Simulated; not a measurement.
Ionisation ladder of promethium, from Pm XXIII to Pm XLIV. Each ion is in the ground configuration listed by NIST, and IE = E(next ion) - E(this ion). Method: scalar-relativistic Kohn-Sham, BLYP, spin-polarised, spherical densities, finite nucleus; open shells are filled with parallel spins first (spin-orbit coupling, left out, can overturn this in heavy ions); Fermi nuclear charge, rms radius 4.962 fm; computed with a radial shooting solver on a logarithmic mesh with Libxc functionals.

species         configuration  E (hartree)  IE, Delta-SCF (eV)  <r> HOMO (bohr)  IE, NIST (eV)       kind  error (eV)
Pm XXIII             [Kr] 4d3   -9814.6317              689.43            0.588            689     theory        +0.4
Pm XXIV              [Kr] 4d2   -9789.2958              727.42            0.582            730     theory        -2.6
Pm XXV               [Kr] 4d1   -9762.5635              765.80            0.575            767     theory        -1.2
Pm XXVI                  [Kr]   -9734.4209              927.58            0.560            916     theory       +11.6
Pm XXVII    [Ar] 3d10 4s2 4p5   -9700.3331              966.72            0.555            956     theory       +10.7
Pm XXVIII   [Ar] 3d10 4s2 4p4   -9664.8069              1005.7            0.551            998     theory        +7.7
Pm XXIX     [Ar] 3d10 4s2 4p3   -9627.8477              1056.3            0.546           1040     theory       +16.3
Pm XXX      [Ar] 3d10 4s2 4p2   -9589.0301              1097.0            0.542           1113     theory       -16.0
Pm XXXI     [Ar] 3d10 4s2 4p1   -9548.7143              1137.4            0.538           1158     theory       -20.6
Pm XXXII        [Ar] 3d10 4s2   -9506.9153              1269.1            0.522           1261     theory        +8.1
Pm XXXIII       [Ar] 3d10 4s1   -9460.2780              1315.6            0.519           1309  semi-emp.        +6.9
Pm XXXIV            [Ar] 3d10   -9411.9292              2260.8            0.229           2251     theory        +9.8
Pm XXXV              [Ar] 3d9   -9328.8451              2357.0            0.226           2344     theory       +13.0
Pm XXXVI             [Ar] 3d8   -9242.2287              2454.2            0.224           2443     theory       +11.2
Pm XXXVII            [Ar] 3d7   -9152.0378              2552.5            0.222           2549     theory        +3.5
Pm XXXVIII           [Ar] 3d6   -9058.2346              2651.7            0.220           2652     theory        -0.3
Pm XXXIX             [Ar] 3d5   -8960.7863              2780.8            0.217           2755     theory       +25.8
Pm XL                [Ar] 3d4   -8858.5934              2885.0            0.215           2892     theory        -7.0
Pm XLI               [Ar] 3d3   -8752.5702              2990.3            0.213           2997     theory        -6.7
Pm XLII              [Ar] 3d2   -8642.6771              3096.6            0.211           3112     theory       -15.4
Pm XLIII             [Ar] 3d1   -8528.8793              3203.6            0.209           3219     theory       -15.4
Pm XLIV                  [Ar]   -8411.1486              3565.8            0.235           3519     theory       +46.8

Reference values: NIST Atomic Spectra Database (exp. = measured, semi-emp. = semi-empirical, theory = theoretical value adopted there). Errors are taken from the NIST values before rounding. The ionisation energy per charge of the ion left behind rises most, in proportion, at Pm XXXIV ([Ar] 3d10), from 39.868 to 66.495 eV. Open shells are spherical and high-spin; term and fine-structure splittings are not resolved. Spin-orbit splitting is averaged out at the scalar-relativistic level.

Run times: 23 timed runs behind this took 0.14 to 0.23 s of wall time each (median 0.18 s), on one thread (processor not recorded).
